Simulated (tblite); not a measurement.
Computed values, GFN2-xTB/tblite, gas phase, harmonic and unscaled. Errors from tens to a few hundred cm⁻¹ against measured bands are possible. Modes of hydrogen on phosphorus can be 10 to 20 % off. One conformer each. Thermal functions are those of the rigid rotor and harmonic oscillator, without mixing of conformers.

Question: Order these by their heat capacity Cp at 500 K, highest first (cal/(mol K)).
A. `C/C=C\P1CCOCC1`
B. `Clc1ccncc1`
C. `C#CC[P@@H](=O)C(C)(C)C`
D. `CP(C)(=O)C1=CCCC1`
E. `CC#C[P@@](C)(=O)C(C)C`

Answer: C (66.1), E (65.6), D (63.9), A (62.9), B (34.6).

```
                SMILES  atoms  mass (u)  symmetry number  modes under 300 cm⁻¹  ZPE (kcal/mol)  S translation (cal/(mol K))  S rotation  S vibration      S    Cp
C#CC[P@@H](=O)C(C)(C)C     22    144.07                1                    11           112.5                         43.4        31.1         61.7  136.2  66.1
 CC#C[P@@](C)(=O)C(C)C     22    144.07                1                    13           113.2                         43.4        31.5         67.9  142.8  65.6
     CP(C)(=O)C1=CCCC1     22    144.07                1                     9           115.0                         43.4        31.1         55.9  130.4  63.9
        C/C=C\P1CCOCC1     22    144.07                1                     7           115.5                         43.4        31.1         51.4  125.9  62.9
            Clc1ccncc1     11    113.00                2                     2            47.9                         42.7        27.8         19.7   90.2  34.6
```

Entropies and Cp are for 500 K and 1 bar.

Cost: of two of the runs behind this (GFN2-xTB harmonic vibrations; inputs of 11 to 22 atoms), the shorter took 0.21 s of wall time and the longer 0.83 s, on one thread of Arm Neoverse V2. The hosts were shared with other jobs.
